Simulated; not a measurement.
A set of 12 reactions (redistribution), with CCSD(T)/CBS values in kJ/mol:

```
                                                                                         reaction     ΔE
                                                 `CCNBN` + `[BH2][AlH2]` → `BBN` + `CC[NH][AlH2]`  -13.3
           `[F][Hf]([F])([Cl])[Br]` + `B[Si](O)(F)F` → `[OH][Hf]([F])([Cl])[Br]` + `B[Si](F)(F)F`   -3.2
                            `CB1C[SiH2]1` + `[CH3][InH][PH2]` → `PB1C[SiH2]1` + `[CH3][InH][CH3]`   53.1
                  `CC(=O)[O][SnH3]` + `F[SiH](F)S[SiH3]` → `[SiH3][S][SnH3]` + `CC(=O)O[SiH](F)F`  -54.3
                               `[CH3][Zn][F]` + `F[SiH2]C(F)S` → `[CH3][Zn][CH](F)S` + `F[SiH2]F`  -51.7
                  `CO[Si](C)(N)Cl` + `[F][AlH][S][SiH3]` → `C[Si](N)(F)Cl` + `C[O][AlH][S][SiH3]`   13.5
`O[SiH](Cl)O[SiH2]Cl` + `F[Si](F)(Cl)O[SiH2]Cl` → `O[SiH](Cl)O[Si](F)(F)Cl` + `Cl[SiH2]O[SiH2]Cl`    6.9
                        `C[SiH2][SiH](O)Cl` + `C[SiH]1CCC1` → `C[SiH2][SiH](C)Cl` + `O[SiH]1CCC1`   -6.3
              `[CH3][Al]1[CH2]C[SiH2]1` + `C1=C[SiH2]O1` → `[CH2]1C[SiH2][AlH]1` + `C[SiH]1C=CO1`   -6.7
                    `[CH3][Al]([SH])[Br]` + `FC[NH][AlH2]` → `[CH3][AlH][Br]` + `FC[NH][AlH][SH]`    5.1
              `N[SiH2][SiH](O)F` + `[SiH3][AlH][Br]` → `O[SiH](F)[SiH2][SiH3]` + `[NH2][AlH][Br]`  -64.1
                            `N[SiH](Cl)O[SiH3]` + `OCN[SiH3]` → `N[SiH](Cl)N[SiH3]` + `OCO[SiH3]`   61.6
```

Isolated molecules relaxed with PBE0-D4/def2-TZVP; ΔE leaves out vibrations. CCSD(T)/CBS is the MP2 limit (def2-TZVPP, def2-QZVPP) plus CCSD(T) − MP2 in def2-TZVPP, frozen cores. This one scheme is used for every species. Functionals use def2-TZVPP. Elements past krypton have def2 core potentials. For Br, Hf, In, Sn outer-core shells are correlated without core-valence functions, which leaves a few kJ/mol of doubt a bond. Scalar relativity is left out up to krypton. Each species was taken in one conformer, which may not be the lowest. Close contacts that the SMILES don't draw, and that count in the energies: Sn···O 2.65 Å in `CC(=O)[O][SnH3]`.

Task: Give the mean, mean absolute and largest difference (level minus CCSD(T)/CBS, kJ/mol) for: PBE-D4, r2SCAN-D4, PBE0-D4, ωB97X-V, ωB97M-V, B2PLYP, PBE, PBE0, MP2/def2-TZVPP, CCSD/def2-TZVPP, MP2/def2-QZVPP, SCS-MP2/def2-QZVPP, HF/CBS(def2), MP2/CBS(def2). (Estimate.)

Result: the program gave:
| level | mean | mean absolute | largest |
| --- | --- | --- | --- |
| PBE-D4 | 2.3 | 3.9 | 12.8 |
| r2SCAN-D4 | 0.1 | 2.5 | 7.6 |
| PBE0-D4 | 1.2 | 2.7 | 7.0 |
| ωB97X-V | 0.9 | 2.5 | 5.9 |
| ωB97M-V | 0.4 | 1.6 | 4.7 |
| B2PLYP | -0.3 | 1.6 | 3.4 |
| PBE | 2.2 | 3.8 | 11.6 |
| PBE0 | 1.2 | 2.6 | 7.1 |
| MP2/def2-TZVPP | -1.5 | 1.8 | -6.6 |
| CCSD/def2-TZVPP | -1.0 | 1.6 | -6.6 |
| MP2/def2-QZVPP | -1.0 | 1.6 | -4.1 |
| SCS-MP2/def2-QZVPP | -0.8 | 1.3 | -3.2 |
| HF/CBS(def2) | -1.2 | 5.1 | -20.2 |
| MP2/CBS(def2) | -0.8 | 1.5 | -4.0 |

The largest T1 diagnostic in the set is 0.017, for `PB1C[SiH2]1` (customary mark 0.02).

CCSD(T)/CBS is a level of theory with its own doubt, and the functionals carry their triple-zeta basis error, so these figures describe this set and don't rank the functionals.

Wall times of runs on species here (5 to 15 atoms): PBE-D4/def2-TZVPP single point (48 runs), 0.55 to 7.5 s each on 2 to 4 threads, plus one NVIDIA H100 GPU for 7 of the runs; r2SCAN-D4/def2-TZVPP single point (48 runs), 1.1 to 12 s each on 2 to 4 threads, plus one NVIDIA H100 GPU for 7 of the runs; B97M-V/def2-TZVPP single point (33 runs), 1.9 to 25 s each on 2 to 4 threads, plus one NVIDIA H100 GPU for 3 of the runs; MP2/def2-QZVPP single point (42 runs), 3.1 to 47 s each on 2 to 4 threads, plus one NVIDIA H100 GPU for 6 of the runs; CCSD(T)/def2-QZVPP single point (4 runs), 11 s to 3.7 min each on 2 to 4 threads, plus one NVIDIA H100 GPU for 2 of the runs; CCSD(T)/def2-TZVPP single point (46 runs), 1.7 s to 13 min each on 2 to 4 threads, plus one NVIDIA H100 GPU for 8 of the runs. They ran on various AMD EPYC, Arm Neoverse and Intel Xeon processors (where recorded). Some hosts and some GPUs were shared with other jobs. The program was a development build.
